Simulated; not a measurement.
Reactions of C2H9NSSi, SMILES `CN[SiH](C)S`.

Isolated molecules relaxed with PBE0-D4/def2-TZVP; ΔE leaves out vibrations. CBS: MP2 limit from def2 TZ/QZ plus the TZ coupled-cluster correction, frozen cores. This one scheme is used for every species. Functionals use def2-TZVPP. Triplets are unrestricted, without spin–orbit coupling. For Se outer-core shells are correlated without core-valence functions, which leaves a few kJ/mol of doubt a bond. Scalar relativity is left out up to krypton. Each species was taken in one conformer, which may not be the lowest.

```tsv
reaction	CCSD(T)/CBS(def2) (kJ/mol)
`CN[SiH](C)S` → `[CH2]` (triplet) + `C[SiH](N)S`	?
`CN[SiH](C)S` → `CNC([SiH3])S`	241
`CN[SiH](C)S` + `N[SiH3]` → `C[SiH](S)N[SiH3]` + CH₃NH₂	-15
`CN[SiH](C)S` + HCl → `CN[SiH](S)Cl` + CH₄	?
`CN[SiH](C)S` → `CN(C)[SiH2]S`	70
`CN[SiH](C)S` + H₂O → `C[SiH](O)S` + CH₃NH₂	-45
`CN[SiH](C)S` + NH₃ → `C[SiH](N)S` + CH₃NH₂	3
`CN[SiH](C)S` + H₂Se → `C[SiH](S)[SeH]` + CH₃NH₂	-11
`CN[SiH](C)S` + `OC1=CN1` → `CC1=C(O)N1` + `C[SiH](N)S`	-66
`CN[SiH](C)S` + NH₃ → `CN[SiH](N)S` + CH₄	?
```

(1) Fill in the missing values. (Estimate.)

Largest T1 diagnostic: 0.014, for `OC1=CN1`.

Results:

(1) The program gave: `CN[SiH](C)S` → `[CH2]` (triplet) + `C[SiH](N)S`: +393.9 kJ/mol; `CN[SiH](C)S` + HCl → `CN[SiH](S)Cl` + CH₄: -115.7 kJ/mol; `CN[SiH](C)S` + NH₃ → `CN[SiH](N)S` + CH₄: -70.5 kJ/mol.

Wall-clock times of runs on species here: CCSD(T)/def2-TZVPP single point (19 runs), 0.25 s to 16 min each. They ran on 2 to 4 threads of various AMD EPYC and Arm Neoverse processors (where recorded), plus one NVIDIA H100 GPU for one of the runs. Some shared hosts and GPUs; development build.
